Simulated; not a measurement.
Someone proposes this structure and relaxes it. RuH4, multiplicity 3.

```xyz
5

Ru     0.0465     0.0042     0.0724
H     -0.0314     0.0022     1.7347
H      1.6478    -0.0071    -0.5796
H     -0.8289     1.4535    -0.6328
H     -0.8340    -1.4528    -0.5947
```
Charge 0, spin multiplicity 3.

Method: CAM-B3LYP/def2-TZVP with def2 ECPs, unrestricted as run.

After 21 energy evaluations the energy has fallen by 54.7 kcal/mol and it rearranges, and the centre is four-coordinate with largest angles of 173° and 161°, with a short H···H contact of 0.82 Å; an H2 unit (H2–H5 0.82 Å) sits side-on at Ru1. Against the intended bonding: Newly counted as bonds: H2–H5 (2.86 → 0.82 Å). The end point (Cs): minimum.

Final geometry:
```xyz
5

Ru    -0.3802     0.3114    -0.2471
H      0.1981    -1.1438     0.6450
H      1.1613     0.4169     0.0391
H     -0.3820     1.7548    -1.0030
H     -0.5972    -1.3393     0.5661
```

At this level the state lies 4.24 kcal/mol above the end found at multiplicity 1. At the end point <S²> = 2.01. Spin–orbit coupling is left out, which matters for heavy atoms. Bonds are judged by distance (1.2 times the sum of covalent radii, 1.32 for bridging hydrogen, 1.5 where pieces are held stiffly; atoms across a flat four-ring of two O, N, S or halogen bridges, and doubly bridged s-block atoms, are not joined).
